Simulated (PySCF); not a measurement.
Geometry (Å), X unknown:
```json
{"atom": "X1", "x": "0.15", "y": "-0.45", "z": "-1.18"}
{"atom": "N2", "x": "0.14", "y": "-0.51", "z": "0.92"}
{"atom": "C3", "x": "-0.82", "y": "-0.82", "z": "1.78"}
{"atom": "C4", "x": "-0.35", "y": "-0.71", "z": "3.10"}
{"atom": "C5", "x": "0.97", "y": "-0.32", "z": "2.97"}
{"atom": "N6", "x": "1.21", "y": "-0.21", "z": "1.65"}
{"atom": "H7", "x": "-1.81", "y": "-1.11", "z": "1.41"}
{"atom": "H8", "x": "-0.89", "y": "-0.90", "z": "4.02"}
{"atom": "H9", "x": "1.74", "y": "-0.10", "z": "3.70"}
{"atom": "H10", "x": "2.07", "y": "0.05", "z": "1.18"}
{"atom": "S11", "x": "0.22", "y": "-0.46", "z": "-3.44"}
{"atom": "C12", "x": "-0.55", "y": "1.12", "z": "-3.92"}
{"atom": "H13", "x": "-1.60", "y": "1.19", "z": "-3.58"}
{"atom": "H14", "x": "-0.54", "y": "1.16", "z": "-5.02"}
{"atom": "H15", "x": "0.01", "y": "1.99", "z": "-3.54"}
```

Total charge 0, multiplicity 1, PBE0-D3(BJ)/def2-SVP geometry.

GIAO shieldings of the other atoms, PBE0, x2c-TZVPall-2c with free s on X and pcSseg-1 elsewhere, two-component X2C with screened spin–orbit coupling, gas phase (PySCF).

| atoms | spin-free (ppm) | with spin–orbit (ppm) |
| --- | --- | --- |
| S11 | 657.6 | 678.9 |
| N2 | -8.0 | -30.8 |
| N6 | 43.0 | 43.9 |
| C3 | 38.8 | 39.7 |
| C4 | 72.6 | 71.8 |
| C5 | 52.7 | 52.7 |
| C12 | 168.9 | 172.1 |
| H7 | 23.42 | 23.32 |
| H8 | 24.59 | 24.50 |
| H9 | 23.77 | 23.60 |
| H10 | 21.82 | 21.71 |
| H13/H14/H15 | 29.29 | 29.16 |

The difference holds spin–orbit coupling and the nuclei's own spin-dependent field terms, which count from fluorine on.

What is X, and roughly what is its own shielding with spin–orbit coupling?

Results:

X is gold (Au); σ = 11799 ppm at X1. The compound is Au(pzH)(SMe), C4H7AuN2S.

Cost: of two timed runs behind this (inputs of 15 atoms), the shorter needed 2.8 min of wall time and the longer 13 min, on one thread of Arm Neoverse V1. The hosts were shared with other jobs.
